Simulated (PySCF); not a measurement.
These 2 structures share the formula CH7FSSi2. Method used: PBE0-D3(BJ)/def2-SVP geometry optimisation, gas phase (PySCF 2.14.0). Energies are electronic, without zero-point or thermal terms, for one conformer each. No frequencies were run at this level. Point groups hold within 0.08 Å.

Question: Order them by energy at this level, lowest first, and give relative energies in kcal/mol.
A. `[F:1][SiH2:2][S:3][CH2:4][SiH3:5]` with F1–Si2–S3–C4 -64°, Si2–S3–C4–Si5 -89°
B. `[CH3:1][SiH2:2][Si@H:3]([F:4])[SH:5]` with C1–Si2–Si3–F4 -53°, Si2–Si3–S5–H 42°

Answer: B (0.0), A (16.0).

As drawn, the lower has an S–H bond and an Si–Si bond, which the higher lacks.

```tsv
SMILES	E (Eh)	E rel (kcal/mol)	dipole (D)	point group	A, B, C (MHz)
C[SiH2][Si@H](F)S	-1118.49522	0.0	2.10	C1	3928, 1274, 1036
F[SiH2]SC[SiH3]	-1118.46967	16.0	1.01	C1	4131, 1212, 1112
```

How do the relative energies change in single points at B3LYP/pcSseg-2 (no added dispersion term) on the same geometries?

```
           SMILES  PBE0-D3(BJ)/def2-SVP (kcal/mol)  B3LYP/pcSseg-2 (kcal/mol)  shift
C[SiH2][Si@H](F)S                              0.0                        0.0    0.0
  F[SiH2]SC[SiH3]                             16.0                       14.7   -1.3
```

Each column counts from its own lowest isomer. The order is unchanged; the largest shift is 1.3 kcal/mol.

Wall times with 12 atoms in the input: B3LYP/pcSseg-2 NMR shielding (2 runs), 37 to 63 s each; PBE0-D3(BJ)/def2-SVP geometry optimisation (2 runs), 41 to 96 s each. They ran on one thread of Arm Neoverse N1 or Arm Neoverse V1. The times give a sense of scale, and aren't a controlled comparison. The hosts were shared with other jobs, which can slow a run.
